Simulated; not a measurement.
Isolated molecules relaxed with PBE0-D4/def2-TZVP; ΔE leaves out vibrations. CBS: MP2 limit from def2 TZ/QZ plus the TZ coupled-cluster correction, frozen cores. This one scheme is used for every species. Functionals use def2-TZVPP. Each species was taken in one conformer, which may not be the lowest.

Consider the ligand exchange at the Si–O bond: `C#CO[SiH2]F` + `N[SiH](F)F` → `F[SiH2]N[SiH](F)F` + `C#CO`.

`C#CO[SiH2]F`:

Cartesian coordinates in Å:
```
C -1.412 0.054 1.803
C -0.787 -0.395 0.885
O -0.117 -0.894 -0.104
Si 0.855 0.058 -1.067
F 1.461 -0.955 -2.120
H -1.971 0.439 2.621
H 1.942 0.633 -0.254
H 0.029 1.060 -1.764
```

`N[SiH](F)F`:

Z-matrix (Å, degrees):
```
Si
F 1 1.586
F 1 1.591 2 104.6
N 1 1.684 2 108.1 3 122.7
H 1 1.470 2 111.4 3 -115.3
H 4 1.006 1 121.4 2 160.3
H 4 1.007 1 122.6 2 -42.8
```

`F[SiH2]N[SiH](F)F`:

```xyz
10

F    -1.704   -0.801    1.812
Si   -0.782    0.395    1.292
N    -0.421    0.237   -0.378
Si    0.961   -0.439   -1.099
F     0.564   -1.603   -2.098
F     1.708    0.630   -2.001
H     0.488    0.333    2.044
H    -1.549    1.638    1.513
H    -1.144    0.554   -1.014
H     1.879   -0.945   -0.070
```

`C#CO`:

Cartesian coordinates in Å:
```
C 0.516 0.315 0.934
C 0.092 -0.106 -0.104
O -0.302 -0.602 -1.241
H 0.887 0.693 1.855
H -1.194 -0.300 -1.444
```

| level | ΔE (kcal/mol) |
| --- | --- |
| revPBE-D4 | 5.5 |
| PBE-QIDH | 6.8 |
| CAM-B3LYP | 8.0 |
| RPA@PBE/def2-TZVPP | 7.0 |

Q: What does CCSD(T)/CBS give? (Best estimate.)

A: the program gave: +7.1 kcal/mol. The listed levels differ from it by -1.6, -0.3, 0.9, -0.1 kcal/mol.

Largest T1 diagnostic among the species: 0.013.

In def2-TZVPP, CCSD(T) changes the Hartree–Fock value by −2.2 kcal/mol (the triples alone add −0.3 kcal/mol) and MP2 changes it by −1.7 kcal/mol. The D4 term adds −0.8 kcal/mol with B3LYP and −0.4 kcal/mol with PBE0; it sums over pairs of atoms, weighted by their polarisabilities, and B3LYP, whose exchange is more repulsive, gets the larger term. At CCSD(T), def2-SVP lies −2.9 kcal/mol from the extrapolated value and def2-TZVPP −0.2 kcal/mol.

B3LYP here is the variant with VWN-RPA as its local correlation; programs differ in this.

CCSD(T)/CBS has its own doubt, a few kJ/mol and more with outer-core shells, so smaller differences from it don't rank the levels.

Wall times of runs on species here (5 to 10 atoms): revPBE-D4/def2-TZVPP single point (4 runs), 0.4 to 10 s each on 2 to 4 threads; PBE-D4/def2-TZVPP single point (4 runs), 0.5 to 14 s each on 2 to 4 threads; PBE0-D4/def2-TZVPP single point (4 runs), 0.45 to 11 s each on 2 to 4 threads; PBE0-D4/def2-TZVP relaxation (4 runs), 3.5 s to 2.6 min each on 2 to 4 threads; CCSD(T)/def2-TZVPP single point (4 runs), 2.5 s to 4.3 min each on 2 to 4 threads, plus one NVIDIA H100 GPU for one of the runs; PBE0-D4/def2-TZVP vibrational analysis (4 runs), 10 s to 4.3 min each on 2 to 4 threads. They ran on various AMD EPYC, Arm Neoverse and Intel Xeon processors. The hosts and some GPUs were shared with other jobs. The program was a development build.
